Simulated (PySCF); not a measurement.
**Removing the step error of a finite difference**

System: CH4FGaO, singlet, at a GFN2-xTB geometry (such geometries of metal compounds can be far from the true shape), atoms displaced at random by about 0.03 Å a coordinate. Level: PySCF with R2SCAN/6-31G, gradient. Sums are taken with unrounded values, so a last digit can differ.

Central differences of the energy along z of atom 1 gave a gradient component of 0.031196 Eh/bohr at step 0.05 and 0.031160 Eh/bohr at step 0.2 (atomic units).

Extrapolate to zero step.

The leading error of a symmetric difference goes as h², so A(h) = A0 + c h². Then c = (0.031160 - (0.031196))/(0.2² - 0.05²) = -0.000964 (atomic units) and A0 = 0.031196 - c × 0.05² = 0.031199 Eh/bohr. The analytic value from the same program and level (with grid response) is 0.031199 Eh/bohr: the smaller step missed it by -0.000003, the extrapolation by 0.000000.
